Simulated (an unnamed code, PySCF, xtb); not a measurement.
Energy difference R1 → P1, each structure at its B3LYP-D3(BJ)/def2-TZVP stationary point, reached from a drawn start; harmonic modes at that level show minima.
R1, H8O2SiSn (SMILES O.[SiH3][O][SnH3]) (charge 0, multiplicity 1):
```xyz
12

Si    -1.893     0.676     0.079
O     -0.402     0.011    -0.047
Sn     1.411     0.584     0.588
H     -1.945     2.017    -0.558
H     -2.860    -0.218    -0.598
H     -2.294     0.833     1.501
H      1.993    -0.691     1.552
H      2.320     0.952    -0.798
H      1.067     1.979     1.527
O      1.166    -1.890    -1.274
H      0.315    -1.472    -1.062
H      1.120    -2.780    -0.911
```
P1, H8O2SiSn (SMILES O[SiH3].[OH][SnH3]) (charge 0, multiplicity 1):
```xyz
12

Si    -1.671     1.254     0.304
O     -0.353     0.648     1.119
H     -2.275     0.094    -0.374
H     -1.256     2.278    -0.683
H     -2.633     1.868     1.250
H      0.163     1.244     1.667
O      0.701    -2.072     0.563
Sn     1.599    -1.141    -0.934
H      0.206    -1.419     1.075
H      2.408    -2.398    -1.759
H      2.692     0.024    -0.307
H      0.419    -0.380    -1.920
```

P less R. No zero-point or thermal terms; no spin–orbit coupling. One arrangement of each flexible species, with no search for the lowest. No counterpoise correction.

Run with the unnamed code (Gaussian basis) for Hartree–Fock, density functionals and correlated methods; PySCF for the D3/D4 terms; xtb for the GFN methods. All values are computed, each at the level named. Elements past Kr take the def2 small-core potentials, without spin–orbit coupling.

Problem. One of these levels gives 6.36 kcal/mol for the reaction energy. Which?
A) GFN2-xTB
B) HF/def2-SVPD
C) B3LYP-D4/def2-TZVPPD

Solution. C, B3LYP-D4/def2-TZVPPD. The others give 0.38 (GFN2-xTB), 7.71 (HF/def2-SVPD)

The unnamed code is an electronic-structure program.
